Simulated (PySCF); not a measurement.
Method: PySCF with B3LYP-D3(BJ)/def2-TZVP. Gas-phase values, no solvent. One relaxed conformer stands for a flexible species; it need not be the lowest. B3LYP has the VWN-RPA correlation part, as in Gaussian. Delta-SCF ions had no search for a lower state. Excitations are Tamm–Dancoff values on a coarser integration grid. The basis has no diffuse functions, so Rydberg states are missing or too high.

Reference species (SMILES): `C/C=[SiH]/O` (C–Si–O–H torsion 0°) (neutral, multiplicity 1).

```yaml
brightest of the four lowest singlets (TDA): 5.41 eV
T1 excitation (TDA): 3.04 eV
HOMO–LUMO gap: 5.18 eV
vertical ionisation energy (Delta-SCF): 7.81 eV
```

Changed species: `C[Si@@H]1CO1`.

### Question
What does the change do to the brightest of the four lowest singlets (TDA), T1 excitation (TDA), HOMO–LUMO gap and vertical ionisation energy (Delta-SCF)?

### Answer
the brightest of the four lowest singlets (TDA) rises by 2.01 eV, to 7.42 eV; the T1 excitation (TDA) goes up by 2.20 eV, to 5.24 eV; the HOMO–LUMO gap rises by 1.90 eV, to 7.08 eV; the vertical ionisation energy (Delta-SCF) rises by 1.90 eV, to 9.71 eV.
